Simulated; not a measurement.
Input (CCSD(T)/aug-cc-pVDZ):

Input:
```yaml
crystal:
  periodic: [false, false, false]
  atoms:
    - {symbol: C, position_ang: [2.37448486, -0.15503222, 0.29547570]}
    - {symbol: C, position_ang: [1.01288533, -0.26398422, 0.20053783]}
    - {symbol: C, position_ang: [0.06029789, 0.67171240, -0.24689672]}
    - {symbol: C, position_ang: [-1.33713357, 0.45997030, -0.30670933]}
    - {symbol: C, position_ang: [-2.12531577, -0.61491495, 0.01931057]}
    - {symbol: H, position_ang: [2.98093580, -0.97328610, 0.66412678]}
    - {symbol: H, position_ang: [2.89600473, 0.75290023, 0.00569068]}
    - {symbol: H, position_ang: [0.59759750, -1.22179676, 0.51971173]}
    - {symbol: H, position_ang: [0.42439930, 1.64258659, -0.57609986]}
    - {symbol: H, position_ang: [-1.88989010, 1.32306638, -0.68688310]}
    - {symbol: H, position_ang: [-3.20024188, -0.56775277, -0.10578297]}
    - {symbol: H, position_ang: [-1.72011772, -1.54222548, 0.40892849]}
basis:
  gaussian:
    orbitals: aug-cc-pVDZ
total_charge: -1
magnetization: {spin_polarized: false}
correlation: {method: ccsd_t, electrons: outside_noble_gas}
output: {forces: true}
```

End of the output:

```
1781 factors; integrals over basis functions are off by at most 7.1e-4 eV
mean field: 0.86 GiB planned
mean field evaluation 1: about -5258.1674 eV, gradient 3.1e1 eV
mean field evaluation 2: about -5258.1717 eV, gradient 3.1e1 eV
mean field evaluation 4: about -5261.4035 eV, gradient 3.6e0 eV
mean field evaluation 8: about -5261.4578 eV, gradient 7.6e-4 eV
mean field evaluation 16: about -5261.4521 eV, gradient 2.4e-1 eV
mean field evaluation 32: about -5256.6535 eV, gradient 3.8e-2 eV
mean field -5261.45781743 eV, -193.3550084464 hartree, gradient 1.2e-6 eV, S^2 0.000000; 0 other end points of the search recorded, 0 dependent functions left out
5 core orbitals not correlated
reference -5261.45781743 eV, -193.3550084464 hartree; 14, 14 occupied and 159, 159 virtual orbitals, 1781 factors
densities: 4.46 GiB planned
second order -19.71378080 eV of doubles, -0.00000000 eV of singles
coupled cluster: 2.25 GiB planned
cycle   1  -20.24004235 eV  change   -5.3e-1 eV  update   1.1e-1
cycle   2  -20.77770236 eV  change   -5.4e-1 eV  update   3.4e-2
cycle   3  -20.91560367 eV  change   -1.4e-1 eV  update   1.9e-2
cycle   4  -20.91465526 eV  change    9.5e-4 eV  update   6.1e-3
cycle   5  -20.91141754 eV  change    3.2e-3 eV  update   3.3e-3
cycle   6  -20.91158148 eV  change   -1.6e-4 eV  update   1.2e-3
cycle   7  -20.91137545 eV  change    2.1e-4 eV  update   5.5e-4
cycle   8  -20.91113732 eV  change    2.4e-4 eV  update   2.2e-4
cycle   9  -20.91116228 eV  change   -2.5e-5 eV  update   1.0e-4
cycle  10  -20.91120932 eV  change   -4.7e-5 eV  update   4.9e-5
cycle  11  -20.91115742 eV  change    5.2e-5 eV  update   3.3e-5
cycle  12  -20.91117130 eV  change   -1.4e-5 eV  update   1.6e-5
cycle  13  -20.91117746 eV  change   -6.2e-6 eV  update   6.1e-6
cycle  14  -20.91118073 eV  change   -3.3e-6 eV  update   3.3e-6
cycle  15  -20.91118372 eV  change   -3.0e-6 eV  update   1.4e-6
perturbative correction -0.93235073 eV, -0.0342632574 hartree
the calculation of the forces begins
Total energy: -5283.30135188 eV, -194.1577435314 hartree
Atom 0 at     2.374485    -0.155032     0.295476 Å, force     0.695444     0.097403     0.032768 eV/Å
Atom 1 at     1.012885    -0.263984     0.200538 Å, force    -0.461092    -0.420437     0.112264 eV/Å
Atom 2 at     0.060298     0.671712    -0.246897 Å, force     0.159688     0.457888    -0.156462 eV/Å
Atom 3 at    -1.337134     0.459970    -0.306709 Å, force     0.036328     0.514977    -0.190275 eV/Å
Atom 4 at    -2.125316    -0.614915     0.019311 Å, force    -0.374978    -0.628336     0.199142 eV/Å
Atom 5 at     2.980936    -0.973286     0.664127 Å, force     0.286950    -0.408974     0.182643 eV/Å
Atom 6 at     2.896005     0.752900     0.005691 Å, force     0.242530     0.440527    -0.141653 eV/Å
Atom 7 at     0.597598    -1.221797     0.519712 Å, force    -0.181152    -0.472701     0.159896 eV/Å
Atom 8 at     0.424399     1.642587    -0.576100 Å, force     0.160766     0.463523    -0.158476 eV/Å
Atom 9 at    -1.889890     1.323066    -0.686883 Å, force    -0.249222     0.388674    -0.171232 eV/Å
Atom 10 at    -3.200242    -0.567753    -0.105783 Å, force    -0.522146     0.037425    -0.066230 eV/Å
Atom 11 at    -1.720118    -1.542225     0.408928 Å, force     0.206883    -0.469969     0.197614 eV/Å
Dipole moment:     0.016580     0.075789    -0.026881 e Å
```
